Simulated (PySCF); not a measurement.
## Successive ionisation energies of americium

Calculated with PySCF 2.14, two-component X2C-1e (Gaussian nucleus, no Breit or QED terms), each ion in its own even-tempered basis; GMP2 freezes the deep shells of the larger ions and drops the highest virtual spinors; eV.

| ion | configuration | GHF (spin-free) | GHF (screened spin-orbit) | GMP2 (screened spin-orbit) | NIST | kind |
| --- | --- | --- | --- | --- | --- | --- |
| Am⁴⁹⁺ | [Kr] 4d10 | 2901.6 | 2873.7 | 2874.2 | 2874 ± 4 | theoretical |
| Am⁵⁰⁺ | [Kr] 4d9 | 2972.0 | 2945.2 | 2945.6 | 2946 ± 4 | theoretical |
| Am⁵¹⁺ | [Kr] 4d8 | 3047.7 | 3020.7 | 3021.0 | 3021 ± 4 | theoretical |
| Am⁵²⁺ | [Kr] 4d7 | 3122.9 | 3100.1 | 3099.9 | 3101 ± 4 | theoretical |
| Am⁵³⁺ | [Kr] 4d6 | 3196.3 | 3177.5 | 3177.2 | 3178 ± 5 | theoretical |
| Am⁵⁴⁺ | [Kr] 4d5 | 3294.5 | 3251.2 | 3251.0 | 3251 ± 5 | theoretical |
| Am⁵⁵⁺ | [Kr] 4d4 | 3368.1 | 3403.4 | 3403.8 | 3402 ± 5 | theoretical |
| Am⁵⁶⁺ | [Kr] 4d3 | 3445.8 | 3480.0 | 3480.4 | 3479 ± 5 | theoretical |
| Am⁵⁷⁺ | [Kr] 4d2 | 3524.2 | 3563.8 | 3563.8 | 3563 ± 6 | theoretical |
| Am⁵⁸⁺ | [Kr] 4d1 | 3598.5 | 3641.0 | 3640.9 | 3641 ± 6 | theoretical |
| Am⁵⁹⁺ | [Kr] | 4043.0 | 3945.8 | 3947.2 | 3956 ± 7 | theoretical |
| Am⁶⁰⁺ | [Ar] 3d10 4s2 4p5 | 4120.0 | 4024.9 | 4026.3 | 4033 ± 10 | theoretical |
